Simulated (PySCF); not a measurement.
1,4-dioxane (C4H8O2), SMILES C1COCCO1, in its twist-boat conformer (D2, no centre of inversion), not the lower-energy chair that the real molecule takes. Atoms are numbered in the order given.

```xyz
14

C     -0.6731     1.1298    -0.3463
C      0.6731     1.1298     0.3463
O      1.4399     0.0000     0.0000
C      0.6731    -1.1298    -0.3463
C     -0.6731    -1.1298     0.3463
O     -1.4399     0.0000     0.0000
H     -1.2463     2.0266    -0.0612
H     -0.5191     1.1738    -1.4431
H      1.2463     2.0266     0.0612
H      0.5191     1.1738     1.4431
H      0.5191    -1.1738    -1.4431
H      1.2463    -2.0266    -0.0612
H     -1.2463    -2.0266     0.0612
H     -0.5191    -1.1738     1.4431
```
Charge 0, spin multiplicity 1.

Coordinates come from a PBE0-D3(BJ)/def2-SVP optimisation. The values are those of a single conformer.

Level of theory: KT2/pcSseg-1 (PySCF).

GIAO shieldings, no solvent; atoms listed in one row are averaged. δ = σ(ref) − σ: ¹³C against TMS (σ = 185.1 ppm); ¹⁷O against H2O (σ = 330.4 ppm); ¹H against TMS (σ = 31.47 ppm), references at their B3LYP-D3(BJ)/def2-TZVP geometries, non-relativistic.

Computed chemical shifts:
| nucleus | atoms | count | δ (ppm) |
|---|---|---|---|
| ¹³C | C1, C2, C4, C5 | 4 | 68.1 |
| ¹⁷O | O3, O6 | 2 | 24.0 |
| ¹H | H8, H11, H10, H14 | 4 | 4.78 |
| ¹H | H12, H7, H13, H9 | 4 | 3.98 |
